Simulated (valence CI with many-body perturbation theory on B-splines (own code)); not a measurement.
Results of a calculation; reference values are marked as such.
Th LXXXIV: input, log and results

Method: configuration interaction combined with many-body perturbation theory (CI+MBPT): five valence electrons over a frozen Dirac-Fock core [He], a basis of 11 s, 11 p, 10 d, 8 f, 5 g, 2 h functions for each j, with the one-electron correlation potential Σ1 (screened to all orders), the two-electron term Σ2, the three-electron term Σ3, Breit, model QED; selected single and double excitations, second order for the rest, scaled by the run's own slope (own B-spline code, finite nucleus).

Command, and the settings that its task file holds:

```sh
python run_cv.py task.json out
```

```
atom Th  Z=90  mass_number=232  rms_radius_fm=5.7848
core [He]
valence 2s2 2p3
avg = 1
basis = M
breit = 1
cap = 32000
capref = 2000
cscale = 1
de = 0.0
dress = 0
eps = 2e-08
extrap = 1
h = 0.27
hh = 1
l2 = 3
lcore = 6
maxit = 60
n2 = 5
natural = 1
nlev = 150
nno = [5, 5, 5, 4, 2, 1]
nroot = 36
nsp = [6, 6, 5, 4, 3, 1]
pt2 = 1
qed = 1
rpa = 1
s1 = 1
s2 = 1
s3 = 1
screen = 1
tol = 2e-05
whole = 1
```

(1) Roughly how long does this run take on one core of Arm Neoverse V2, and how much memory?

Log. The first blocks belong to the next ion, which gives the ionisation energy. Fields: 2J, parity (1 odd), roots, reference size, generating configurations, candidates as configurations/state functions, variational space P, stored matrix elements, Davidson steps; e2 is the range of second-order energies in hartree. The first line gives the box (bohr), its intervals, the orbitals and the steps of their self-consistent field. Window is the range of levels sought, series limit the energy at which the first omitted orbital would enter, core excitation an estimate of the first excitation out of the core, left out the lowest levels not solved, and shifts from estimates the range by which levels moved from their first estimate, all in cm⁻¹.

```
rmax 1.8 intervals 55 orbitals 83 references ['2s2 2p3', '2s 2p4', '2p5'] scf 2 t 0.5
2J=0 par=0 roots 2 ref 28 generators 3 cand 5650/7803 P 2303/3200 nnz 1.4e+06 it 4
2J=0 par=0 roots 2 ref 28 generators 4 cand 3373/4631 P 3287/4706 nnz 2.8e+06 it 4
   second order: generators 4 cand 2389/3125 e2 -0.00001 -0.00000
reference levels 1264, estimated 777, window 175516543 1/cm; series limit 187543178, core excitation 735359565
2J=3 par=1 roots 36 ref 159 generators 20 cand 64180/452344 P 1883/7273 nnz 5.2e+06 it 6
2J=3 par=1 roots 36 ref 159 generators 27 cand 79989/650346 P 6046/31996 nnz 5.4e+07 it 8
   second order: generators 38 cand 97184/830745 e2 -0.03162 -0.00849
2J=5 par=1 roots 35 ref 151 generators 20 cand 82159/748743 P 1781/7241 nnz 5.9e+06 it 6
2J=5 par=1 roots 35 ref 151 generators 28 cand 96238/968387 P 5683/31997 nnz 5.5e+07 it 8
   second order: generators 38 cand 106745/1151664 e2 -0.04105 -0.01670
2J=1 par=1 roots 32 ref 101 generators 22 cand 70426/330162 P 2547/7191 nnz 4.4e+06 it 6
2J=1 par=1 roots 32 ref 101 generators 30 cand 77244/358884 P 8923/32000 nnz 4.2e+07 it 7
   second order: generators 41 cand 84829/423373 e2 -0.02876 -0.00681
2J=5 par=0 roots 36 ref 157 generators 23 cand 84932/756884 P 1967/7270 nnz 5.5e+06 it 7
2J=5 par=0 roots 36 ref 157 generators 32 cand 106939/1102058 P 6119/31997 nnz 5.1e+07 it 7
   second order: generators 43 cand 107626/1155777 e2 -0.03909 -0.01591
2J=1 par=0 roots 32 ref 102 generators 24 cand 71708/332123 P 2603/7197 nnz 4.5e+06 it 7
2J=1 par=0 roots 32 ref 102 generators 32 cand 83057/388820 P 9155/31997 nnz 4.1e+07 it 7
   second order: generators 45 cand 87047/432864 e2 -0.02560 -0.00565
2J=3 par=0 roots 36 ref 157 generators 20 cand 69324/472616 P 1919/7272 nnz 5.3e+06 it 7
2J=3 par=0 roots 36 ref 157 generators 28 cand 87109/667151 P 6217/31986 nnz 5.1e+07 it 9
   second order: generators 39 cand 98753/825873 e2 -0.03134 -0.01263
2J=7 par=1 roots 20 ref 113 generators 13 cand 64876/665469 P 1787/7214 nnz 5.9e+06 it 5
2J=7 par=1 roots 20 ref 113 generators 19 cand 75613/891209 P 5586/31993 nnz 5.7e+07 it 7
   second order: generators 27 cand 82364/1053373 e2 -0.03171 -0.01228
2J=7 par=0 roots 18 ref 110 generators 14 cand 67557/706912 P 1837/7200 nnz 5.5e+06 it 9
2J=7 par=0 roots 18 ref 110 generators 20 cand 85731/1021483 P 5880/31989 nnz 5.2e+07 it 9
   second order: generators 27 cand 86875/1101748 e2 -0.02693 -0.01399
2J=9 par=0 roots 8 ref 67 generators 9 cand 50945/571060 P 1723/6397 nnz 4e+06 it 7
2J=9 par=0 roots 8 ref 67 generators 12 cand 57820/726187 P 5857/31997 nnz 5.1e+07 it 8
   second order: generators 17 cand 59022/798962 e2 -0.01240 -0.00610
2J=9 par=1 roots 7 ref 65 generators 5 cand 33437/356221 P 1572/6400 nnz 4.2e+06 it 4
2J=9 par=1 roots 7 ref 65 generators 8 cand 43160/527013 P 5038/32000 nnz 6.7e+07 it 5
   second order: generators 11 cand 42657/563731 e2 -0.01198 -0.00470
2J=11 par=1 roots 3 ref 33 generators 3 cand 23380/244753 P 1648/6400 nnz 3.2e+06 it 5
2J=11 par=1 roots 3 ref 33 generators 4 cand 26534/315800 P 4801/31997 nnz 7.1e+07 it 5
   second order: generators 7 cand 27419/358622 e2 -0.00337 -0.00092
2J=11 par=0 roots 1 ref 27 generators 1 cand 9320/108235 P 1320/6389 nnz 4.8e+06 it 5
2J=11 par=0 roots 1 ref 27 generators 2 cand 12773/144543 P 3794/29429 nnz 1.2e+08 it 5
   second order: generators 2 cand 10299/121503 e2 -0.00011 -0.00011
left out: unestimated 190066993, estimated 179601771, shifts from estimates -31972 to 87
operators 0.2
```

The Davidson iterations converged.

The last digits are not significant, and no measured levels were compared; by estimate large intervals hold to a few tenths of a per cent, small ones and those within an open d or f shell to about a per cent. Among the levels kept, up to 7100 cm⁻¹ of a level comes from second order outside the variational space, and about a tenth of that is noise between levels of different J, which matters for small intervals.

```
Valence energy                            : -5385.516 hartree
Ionisation energy                         : 25360 eV (NIST: 25360 ± 190 eV (theoretical))
Reference configurations for the orbitals : 2s2 2p3, 2s 2p4, 2p5
Radial orbitals                           : 83
Box radius                                : 1.778 bohr
Largest variational space                 : 32000
Lowest levels                             : (2s^2 2p1/2^2 2p3/2) J=3/2 0.00, (2s^2 2p1/2 2p3/2^2) J=3/2 28530, (2s^2 2p1/2 2p3/2^2) J=5/2 28703, (2s^2 2p1/2 2p3/2^2) J=1/2 29307, (2s 2p1/2^2 2p3/2^2) J=5/2 32402, (2s 2p1/2^2 2p3/2^2) J=1/2 33544, (2s 2p1/2^2 2p3/2^2) J=3/2 33554, (2s^2 2p3/2^3) J=3/2 57940, (2s 2p1/2 2p3/2^3) J=3/2 [a] 61259, (2s 2p1/2 2p3/2^3) J=5/2 61610, (2s 2p1/2 2p3/2^3) J=1/2 62382, (2s 2p1/2 2p3/2^3) J=3/2 [b] 62416, (2p1/2^2 2p3/2^3) J=3/2 66689, (2s 2p3/2^4) J=1/2 91163 × 10³ cm⁻¹
```

Levels are named by their leading jj configuration (3d3/2^4 stands for four electrons in 3d with j = 3/2), which in mixed levels can hold well under half, so a name can repeat and another be missing. Letters in brackets count levels of one name in rising energy.

Answers

(1) 2.5 min on 1 thread of Arm Neoverse V2 (shared host), peak memory 1.1 GiB.
